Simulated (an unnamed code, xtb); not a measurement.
## C4H5N3Si: which of two isomers lies lower

Structure X: `N#Cc1ccn([SiH3])n1`, a singlet. Structure Y: `N#Cc1ccnn1[SiH3]`, a singlet. Both are isolated molecules in the gas phase, relaxed with r2SCAN-D4/def2-SVP.

Estimate E(Y) − E(X) at the level CCSD(T)/def2-SVP + ΔMP2/def2-TZVPP.

Calculated at CCSD(T)/def2-SVP + ΔMP2/def2-TZVPP: E(Y) − E(X) = +1.20 kcal/mol, so structure X lies lower.

How the difference moves with the method:

```csv
level,geometry,E(Y) − E(X) (kcal/mol),departure from the last row (kcal/mol),"job, with rough time for the two"
GFN2-xTB,GFN2-xTB,−1.27,−2.47,optimisation
HF/STO-3G,GFN2-xTB,+1.36,+0.16,"single point, 0.46 s"
r2SCAN-D4/def2-SVP//GFN2-xTB,GFN2-xTB,+0.41,−0.79,"single point, 3.4 s"
r2SCAN-D4/def2-SVP,r2SCAN-D4/def2-SVP,+0.36,−0.84,"optimisation, 34 s"
HF/def2-SVP,r2SCAN-D4/def2-SVP,+2.94,+1.74,part of the CCSD(T) run
MP2/def2-SVP,r2SCAN-D4/def2-SVP,+1.32,+0.12,part of the CCSD(T) run
CCSD(T)/def2-SVP,r2SCAN-D4/def2-SVP,+1.70,+0.50,single point
CCSD(T)/def2-SVP + ΔMP2/def2-TZVPP,r2SCAN-D4/def2-SVP,+1.20,,"single point, 55 s"
```

As drawn, both hold the same kinds of bond in the same numbers.

GFN2-xTB puts the two in the other order. r2SCAN-D4/def2-SVP//GFN2-xTB, r2SCAN-D4/def2-SVP find them nearly level. The largest departure from CCSD(T)/def2-SVP + ΔMP2/def2-TZVPP is that of GFN2-xTB, 2.47 kcal/mol. The last row adds to CCSD(T) the change of the MP2 difference between the two basis sets, here −0.50 kcal/mol.

With thermal terms from frequencies at re-optimised GFN2-xTB minima (ideal gas, soft modes damped towards free rotors, one conformer each, 298.15 K, 1 atm): on the last row, ΔE + ΔZPE = +1.26, ΔH = +1.23, ΔG = +1.34 kcal/mol.

The correlated steps freeze 12 core orbitals. Codes used: unnamed code, xtb 6.7.1; the last row on 2 threads of Intel(R) Xeon(R) 6975P-C (Granite Rapids) on a shared host.
